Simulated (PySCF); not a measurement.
Donors bound to B(Cl)3. Isolated molecules, 0 K electronic values unless said otherwise. One relaxed conformer stands for each flexible species; it need not be the lowest. Strings in code marks are SMILES.

The charge on the central atom (Mulliken) from two functionals at the same geometries (B3LYP-D3(BJ)/def2-SVP), both in PySCF: PBE-D3(BJ)/def2-TZVP and B3LYP-D3(BJ)/def2-TZVP. B3LYP has the VWN-RPA correlation part, as in Gaussian. 

```csv
species,PBE-D3(BJ)/def2-TZVP (e),B3LYP-D3(BJ)/def2-TZVP (e)
adduct with H2O,0.11,0.21
adduct with N(CH3)3 ([B(Cl)3(N(CH3)3)]),0.14,0.22
adduct with O(CH3)2 ([B(Cl)3(O(CH3)2)]),0.14,0.24
adduct with pyridine,0.09,0.20
adduct with CH3CN,0.11,0.22
adduct with CH3OH,0.14,0.24
```

Over these rows, drawn at random from the members with no instability flagged (it was tested for open shells, ions and some series alone), PBE minus B3LYP-D3(BJ): mean -0.10 e, from -0.11 e to -0.09 e.
